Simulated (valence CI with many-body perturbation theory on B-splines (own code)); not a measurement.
E1 line list for Md XCV

Calculated by valence CI with perturbative core correlation (CI+MBPT): five valence electrons over a frozen Dirac-Fock core [He], a basis of 9 s, 9 p, 8 d, 6 f, 3 g, 1 h functions for each j, with the one-electron correlation potential Σ1, the two-electron term Σ2, the three-electron term Σ3, Breit, model QED; selected CI, second order for the rest (own B-spline code, finite nucleus).

The last digits are not significant, and no measured levels were compared; by estimate large intervals hold to a few tenths of a per cent, small ones and those within an open d or f shell to about a per cent. Among the levels kept, up to 1500 cm⁻¹ of a level comes from second order outside the variational space, and about a tenth of that is noise between levels of different J, which matters for small intervals.

Lines 151 to 200 of 262 in falling wavelength, among levels below 205400 × 10³ cm⁻¹, chosen from the strongest by gf and those to the six lowest levels. Wavelengths and rates use the calculated energies. Electric multipoles are in the length gauge, E1 and E2 with the static RPA response of the core. Weak lines are less certain than strong ones. Lines between different terms over intervals too small for the method are left out, as are lines whose strength nearly cancels. The highest levels of a list are the least certain.

Levels are named by their leading jj configuration (3d3/2^4 stands for four electrons in 3d with j = 3/2), which in mixed levels can hold well under half, so a name can repeat and another be missing. Letters in brackets count levels of one name in rising energy.

| λ vac (nm) | Upper | Lower | A (s⁻¹) | S (a.u.) with core polarisation | S without |
| --- | --- | --- | --- | --- | --- |
| 0.07674 | (2s 2p1/2^2 2p3/2 3s) J=3/2 [b] | (2s 2p1/2^2 2p3/2^2) J=5/2 | 7.22e+13 | 6.44e-05 | 6.44e-05 |
| 0.07448 | (2s 2p1/2^2 2p3/2 3p1/2) J=3/2 [a] | (2s^2 2p1/2 2p3/2^2) J=1/2 | 1.34e+11 | 1.10e-07 | 1.10e-07 |
| 0.07409 | (2s 2p1/2^2 2p3/2 3p1/2) J=5/2 | (2s^2 2p1/2 2p3/2^2) J=5/2 | 3.17e+11 | 3.82e-07 | 3.81e-07 |
| 0.07407 | (2s 2p1/2^2 2p3/2 3p1/2) J=3/2 [a] | (2s^2 2p1/2 2p3/2^2) J=5/2 | 6.52e+10 | 5.23e-08 | 5.22e-08 |
| 0.07401 | (2s 2p1/2^2 2p3/2 3p1/2) J=5/2 | (2s^2 2p1/2 2p3/2^2) J=3/2 | 4.54e+10 | 5.44e-08 | 5.44e-08 |
| 0.07399 | (2s 2p1/2^2 2p3/2 3p1/2) J=3/2 [a] | (2s^2 2p1/2 2p3/2^2) J=3/2 | 1.66e+12 | 1.33e-06 | 1.33e-06 |
| 0.07388 | (2s 2p1/2^2 2p3/2 3p1/2) J=1/2 | (2s^2 2p1/2 2p3/2^2) J=1/2 | 1.31e+11 | 5.22e-08 | 5.22e-08 |
| 0.07388 | (2s 2p1/2^2 2p3/2 3p1/2) J=3/2 [b] | (2s^2 2p1/2 2p3/2^2) J=1/2 | 4.72e+11 | 3.75e-07 | 3.75e-07 |
| 0.07347 | (2s 2p1/2^2 2p3/2 3p1/2) J=3/2 [b] | (2s^2 2p1/2 2p3/2^2) J=5/2 | 7.15e+11 | 5.59e-07 | 5.59e-07 |
| 0.07340 | (2s 2p1/2^2 2p3/2 3p1/2) J=1/2 | (2s^2 2p1/2 2p3/2^2) J=3/2 | 4.44e+11 | 1.73e-07 | 1.73e-07 |
| 0.07339 | (2s 2p1/2^2 2p3/2 3p1/2) J=3/2 [b] | (2s^2 2p1/2 2p3/2^2) J=3/2 | 6.25e+11 | 4.87e-07 | 4.87e-07 |
| 0.07149 | (2s^2 2p1/2 2p3/2 3p3/2) J=1/2 [a] | (2s 2p1/2^2 2p3/2^2) J=1/2 | 5.62e+11 | 2.03e-07 | 2.03e-07 |
| 0.07147 | (2s^2 2p1/2 2p3/2 3p3/2) J=3/2 [a] | (2s 2p1/2^2 2p3/2^2) J=1/2 | 1.17e+11 | 8.43e-08 | 8.44e-08 |
| 0.07130 | (2s^2 2p1/2 2p3/2 3p3/2) J=3/2 [b] | (2s 2p1/2^2 2p3/2^2) J=1/2 | 6.40e+10 | 4.58e-08 | 4.57e-08 |
| 0.07111 | (2s^2 2p1/2 2p3/2 3p3/2) J=1/2 [b] | (2s 2p1/2^2 2p3/2^2) J=1/2 | 3.87e+11 | 1.37e-07 | 1.37e-07 |
| 0.07082 | (2s^2 2p1/2 2p3/2 3p3/2) J=5/2 [a] | (2s 2p1/2^2 2p3/2^2) J=5/2 | 4.29e+11 | 4.51e-07 | 4.51e-07 |
| 0.07081 | (2s^2 2p1/2^2 4p3/2) J=3/2 | (2s 2p1/2^2 2p3/2^2) J=5/2 | 8.22e+10 | 5.76e-08 | 5.76e-08 |
| 0.07078 | (2s^2 2p1/2 2p3/2 3p3/2) J=3/2 [a] | (2s 2p1/2^2 2p3/2^2) J=5/2 | 1.80e+11 | 1.26e-07 | 1.26e-07 |
| 0.07077 | (2s^2 2p1/2 2p3/2 3p3/2) J=7/2 | (2s 2p1/2^2 2p3/2^2) J=5/2 | 4.84e+10 | 6.77e-08 | 6.78e-08 |
| 0.07058 | (2s^2 2p1/2 2p3/2 3p3/2) J=5/2 [b] | (2s 2p1/2^2 2p3/2^2) J=5/2 | 1.79e+11 | 1.86e-07 | 1.86e-07 |
| 0.06980 | (2s^2 2p1/2^2 4f5/2) J=5/2 | (2s 2p1/2^2 2p3/2^2) J=5/2 | 4.39e+11 | 4.42e-07 | 4.42e-07 |
| 0.06949 | (2s^2 2p1/2^2 4f7/2) J=7/2 | (2s 2p1/2^2 2p3/2^2) J=5/2 | 2.78e+12 | 3.69e-06 | 3.69e-06 |
| 0.06879 | (2s 2p1/2^2 2p3/2 3d3/2) J=3/2 [a] | (2s 2p1/2^2 2p3/2^2) J=1/2 | 3.72e+14 | 2.39e-04 | 2.39e-04 |
| 0.06876 | (2s^2 2p1/2^2 4d3/2) J=3/2 | (2s^2 2p1/2 2p3/2^2) J=1/2 | 2.24e+12 | 1.44e-06 | 1.44e-06 |
| 0.06875 | (2s 2p1/2^2 2p3/2 3d3/2) J=1/2 [a] | (2s 2p1/2^2 2p3/2^2) J=1/2 | 2.20e+14 | 7.07e-05 | 7.07e-05 |
| 0.06841 | (2s^2 2p1/2^2 4d3/2) J=3/2 | (2s^2 2p1/2 2p3/2^2) J=5/2 | 9.39e+10 | 5.94e-08 | 5.94e-08 |
| 0.06838 | (2s^2 2p1/2 2p3/2 3d3/2) J=3/2 [a] | (2s^2 2p1/2 2p3/2^2) J=1/2 | 2.03e+14 | 1.28e-04 | 1.28e-04 |
| 0.06834 | (2s^2 2p1/2^2 4d3/2) J=3/2 | (2s^2 2p1/2 2p3/2^2) J=3/2 | 3.58e+11 | 2.26e-07 | 2.26e-07 |
| 0.06833 | (2s^2 2p1/2 2p3/2 3d3/2) J=1/2 [a] | (2s^2 2p1/2 2p3/2^2) J=1/2 | 3.43e+14 | 1.08e-04 | 1.08e-04 |
| 0.06830 | (2s 2p1/2^2 2p3/2 3d3/2) J=3/2 [b] | (2s 2p1/2^2 2p3/2^2) J=3/2 | 5.51e+14 | 3.47e-04 | 3.47e-04 |
| 0.06829 | (2s 2p1/2^2 2p3/2 3d3/2) J=3/2 [b] | (2s 2p1/2^2 2p3/2^2) J=1/2 | 1.49e+14 | 9.35e-05 | 9.35e-05 |
| 0.06828 | (2s 2p1/2^2 2p3/2 3d3/2) J=5/2 [b] | (2s 2p1/2^2 2p3/2^2) J=3/2 | 1.62e+14 | 1.53e-04 | 1.53e-04 |
| 0.06824 | (2s^2 2p1/2 2p3/2 3d3/2) J=3/2 [b] | (2s^2 2p1/2 2p3/2^2) J=1/2 | 3.66e+14 | 2.29e-04 | 2.29e-04 |
| 0.06823 | (2s 2p1/2^2 2p3/2 3d3/2) J=1/2 [b] | (2s 2p1/2^2 2p3/2^2) J=3/2 | 5.37e+14 | 1.68e-04 | 1.68e-04 |
| 0.06822 | (2s 2p1/2^2 2p3/2 3d3/2) J=1/2 [b] | (2s 2p1/2^2 2p3/2^2) J=1/2 | 4.15e+14 | 1.30e-04 | 1.30e-04 |
| 0.06819 | (2s 2p1/2^2 2p3/2 3d3/2) J=5/2 [a] | (2s 2p1/2^2 2p3/2^2) J=5/2 | 5.00e+14 | 4.70e-04 | 4.70e-04 |
| 0.06817 | (2s^2 2p1/2 2p3/2 3d3/2) J=1/2 [b] | (2s^2 2p1/2 2p3/2^2) J=1/2 | 2.19e+14 | 6.83e-05 | 6.84e-05 |
| 0.06815 | (2s 2p1/2^2 2p3/2 3d3/2) J=7/2 | (2s 2p1/2^2 2p3/2^2) J=5/2 | 2.28e+14 | 2.85e-04 | 2.85e-04 |
| 0.06815 | (2s 2p1/2^2 2p3/2 3d3/2) J=3/2 [a] | (2s 2p1/2^2 2p3/2^2) J=5/2 | 8.61e+14 | 5.38e-04 | 5.38e-04 |
| 0.06815 | (2s^2 2p1/2^2 3d3/2) J=3/2 | (2s^2 2p1/2^2 2p3/2) J=3/2 | 9.25e+14 | 5.78e-04 | 5.78e-04 |
| 0.06804 | (2s^2 2p1/2 2p3/2 3d3/2) J=5/2 [a] | (2s^2 2p1/2 2p3/2^2) J=5/2 | 5.57e+14 | 5.19e-04 | 5.20e-04 |
| 0.06803 | (2s^2 2p1/2 2p3/2 3d3/2) J=3/2 [a] | (2s^2 2p1/2 2p3/2^2) J=5/2 | 1.33e+14 | 8.26e-05 | 8.26e-05 |
| 0.06798 | (2s^2 2p1/2 2p3/2 3d3/2) J=7/2 | (2s^2 2p1/2 2p3/2^2) J=5/2 | 2.51e+14 | 3.11e-04 | 3.11e-04 |
| 0.06797 | (2s^2 2p1/2 2p3/2 3d3/2) J=5/2 [a] | (2s^2 2p1/2 2p3/2^2) J=3/2 | 1.91e+12 | 1.77e-06 | 1.78e-06 |
| 0.06796 | (2s^2 2p1/2 2p3/2 3d3/2) J=3/2 [a] | (2s^2 2p1/2 2p3/2^2) J=3/2 | 6.38e+14 | 3.95e-04 | 3.95e-04 |
| 0.06792 | (2s^2 2p1/2 2p3/2 3d3/2) J=5/2 [b] | (2s^2 2p1/2 2p3/2^2) J=5/2 | 6.02e+13 | 5.59e-05 | 5.59e-05 |
| 0.06791 | (2s^2 2p1/2 2p3/2 3d3/2) J=1/2 [a] | (2s^2 2p1/2 2p3/2^2) J=3/2 | 6.06e+14 | 1.87e-04 | 1.87e-04 |
| 0.06789 | (2s^2 2p1/2 2p3/2 3d3/2) J=3/2 [b] | (2s^2 2p1/2 2p3/2^2) J=5/2 | 8.17e+14 | 5.05e-04 | 5.05e-04 |
| 0.06786 | (2s^2 2p1/2 2p3/2 3d3/2) J=5/2 [b] | (2s^2 2p1/2 2p3/2^2) J=3/2 | 2.61e+14 | 2.42e-04 | 2.42e-04 |
| 0.06782 | (2s^2 2p1/2 2p3/2 3d3/2) J=3/2 [b] | (2s^2 2p1/2 2p3/2^2) J=3/2 | 3.93e+13 | 2.42e-05 | 2.42e-05 |

Timing: the run behind this needed 2.9 min (wall time) on one thread of Arm Neoverse V1. The host was shared with other jobs, which can slow a run.
